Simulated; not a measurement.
Program: an electronic-structure code. Geometries: PBE0-D4/def2-TZVP. ΔE: electronic, gas phase. CCSD(T)/CBS is the MP2 limit (def2-TZVPP, def2-QZVPP) plus CCSD(T) − MP2 in def2-TZVPP, frozen cores. This one scheme is used for every species. DFT in def2-TZVPP. B3LYP here is the variant with VWN-RPA as its local correlation; programs differ in this. One conformer a species, not always the lowest.

`C[Si](N)(N)N` + `N[SiH3]` → `C[Si](N)(N)[SiH3]` + `NN`  (formal exchange of groups at the Si–N bond)

```
             level  ΔE (kcal/mol)
         r2SCAN-D4           69.7
           PBE0-D4           65.5
           ωB97X-V           68.4
           ωB97M-V           71.6
             B3LYP           69.1
    MP2/def2-TZVPP           75.4
SCS-MP2/def2-TZVPP           74.2
SCS-MP2/def2-QZVPP           74.9
```

Q: What does CCSD(T)/CBS give? (An estimate is asked.)

A: Computed: +71.9 kcal/mol. The listed levels differ from it by -2.2, -6.4, -3.5, -0.3, -2.8, 3.5, 2.3, 3.0 kcal/mol.

Largest T1 diagnostic among the species: 0.011.

From PBE to PBE0 (25 % exact exchange), in def2-TZVPP and without D4, ΔE moves by +3.2 kcal/mol.

CCSD(T)/CBS has its own doubt, a few kJ/mol and more with outer-core shells, so smaller differences from it don't rank the levels.

Wall times of runs on species here: CCSD(T)/def2-QZVPP single point (2 runs), 49 s to 3.7 min each. They ran on 2 to 4 threads of Arm Neoverse V2 (where recorded). Some shared hosts; development build.
